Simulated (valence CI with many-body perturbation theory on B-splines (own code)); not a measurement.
**Ts LXXVII: magnetic and hyperfine properties of the levels**

Level of theory: relativistic CI+MBPT: five valence electrons over a frozen Dirac-Fock core [Kr], radial functions for each j: 7 s, 7 p, 8 d, 6 f, 4 g, 1 h, with the one-electron correlation potential Σ1 (screened to all orders), the two-electron term Σ2, the three-electron term Σ3, Breit, model QED; selected single and double excitations, second order for the rest, scaled by the run's own slope (own B-spline code, finite nucleus).

The last digits are not significant, and no measured levels were compared; by estimate large intervals hold to a few tenths of a per cent, small ones and those within an open d or f shell to about a per cent. Excitations out of the core, of the other parity, are not computed and may begin above about 273 eV (a cautious bound); beyond it only levels of the ground parity were kept, without lifetimes. The start configuration was taken from a lighter ion of the sequence.

A/g_I is the dipole constant over the nuclear g factor μ/I (μ in nuclear magnetons, uniformly magnetised nucleus), B/Q the quadrupole constant per barn. Both hold the static response of the core; the bare values leave it out. Large factors of s and p1/2 electrons are usually good to 5 to 10 %; those of open d and f shells near neutrality can be off by tens of per cent, and small factors of p3/2, d and f electrons come from cancelling terms and can be off by a factor of two or in sign, in half-filled shells by more. B is blank for J = 1/2, where it vanishes, and for nearly pure S terms. Energies count from the lowest level.

Levels are named by their leading jj configuration (3d3/2^4 stands for four electrons in 3d with j = 3/2), which in mixed levels can hold well under half, so a name can repeat and another be missing. Letters in brackets count levels of one name in rising energy.

```csv
Level,E (× 10³ cm⁻¹),g,A/g_I (MHz),A/g_I bare,B/Q (MHz/b),B/Q bare
(4d3/2^4 4d5/2) J=5/2,0.00,1.204,56800,62300,140000,132000
(4d3/2^3 4d5/2^2) J=5/2 [a],1492.7,1.302,26200,32300,37100,34200
(4d3/2^3 4d5/2^2) J=7/2 [a],1557.3,1.166,64000,68600,169000,162000
(4d3/2^3 4d5/2^2) J=11/2,1568.5,1.081,91200,95300,-43300,-44700
(4d3/2^3 4d5/2^2) J=3/2 [a],1570.3,1.089,92600,97200,128000,123000
(4d3/2^3 4d5/2^2) J=9/2,1602.3,1.120,79000,83400,162000,155000
(4d3/2^3 4d5/2^2) J=5/2 [b],1627.8,1.112,82000,86400,-17800,-16600
(4d3/2^3 4d5/2^2) J=7/2 [b],1650.0,1.045,103000,106000,-193000,-185000
(4d3/2^3 4d5/2^2) J=1/2,1662.1,1.653,-69000,-58600,,
(4d3/2^3 4d5/2^2) J=3/2 [b],1770.0,0.813,169000,171000,-189000,-182000
(4d3/2^2 4d5/2^3) J=5/2 [a],3041.7,1.347,9030,15100,2870,2790
(4d3/2^2 4d5/2^3) J=7/2 [a],3098.0,1.204,53100,58200,-1410,-1380
(4d3/2^2 4d5/2^3) J=11/2,3102.7,1.090,87400,91500,778,809
(4d3/2^2 4d5/2^3) J=9/2 [a],3113.0,1.137,73200,77700,-4600,-4440
(4d3/2^2 4d5/2^3) J=13/2,3135.9,1.062,95900,99800,21.7,79.4
(4d3/2^2 4d5/2^3) J=1/2 [a],3142.5,0.388,301000,299000,,
(4d3/2^2 4d5/2^3) J=3/2 [a],3152.9,1.149,70200,74800,-621,-715
(4d3/2^2 4d5/2^3) J=5/2 [b],3156.6,1.015,110000,114000,-4460,-4180
(4d3/2^2 4d5/2^3) J=9/2 [b],3191.1,1.095,86000,90100,869,846
(4d3/2^2 4d5/2^3) J=7/2 [b],3204.2,0.977,122000,125000,-2750,-2590
(4d3/2^2 4d5/2^3) J=3/2 [b],3213.4,0.863,156000,158000,6320,6230
(4d3/2^2 4d5/2^3) J=5/2 [c],3215.0,1.048,100000,104000,2790,2550
(4d3/2^2 4d5/2^3) J=1/2 [b],3253.9,1.725,-103000,-93900,,
(4d3/2^2 4d5/2^3) J=7/2 [c],3257.2,1.021,109000,112000,2350,2220
(4d3/2^2 4d5/2^3) J=9/2 [c],3308.9,1.099,85000,89100,12700,12400
(4d3/2^2 4d5/2^3) J=3/2 [c],3393.7,1.172,63000,67800,-11300,-11000
(4d3/2^2 4d5/2^3) J=5/2 [d],3425.0,1.170,63400,68100,9860,9590
```

Cost: the run behind this took 2.2 min of wall time on one thread of Intel Xeon at 2.3 GHz. The host was shared with other jobs.
